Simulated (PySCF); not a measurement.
# Ionisation energy of Rf⁵⁹⁺ by level of theory

Rf⁵⁹⁺ [Kr] 4d9 (2D) → Rf⁶⁰⁺ [Kr] 4d8 (3F), as a difference of total energies. All numbers are calculated (PySCF 2.14, the spin-free X2C one-electron Hamiltonian (Gaussian nucleus), in an even-tempered Gaussian basis (18 s from 8.9 bohr⁻², ratio 2.5; 14 p from 12 bohr⁻², ratio 2.5; 8 d from 12 bohr⁻², ratio 2.5; 4 f from 55 bohr⁻², ratio 2.7; 3 g from 83 bohr⁻², ratio 2.7)). The calculations carry no spin-orbit coupling.

| method | ionisation energy (eV) |
| --- | --- |
| UHF | 3981.0 |
| TPSS | 3981.7 |
| PW91 | 3982.6 |

Spin-orbit coupling is strong in these open shells (close to jj coupling). The scalar numbers leave it out and a first-order estimate fails, so it can dominate the gap to the real levels.

Breit and QED terms and the two-electron picture change are absent.

For comparison: 3938 ± 7 eV (theoretical estimate listed by NIST; NIST Atomic Spectra Database, ionization energies).
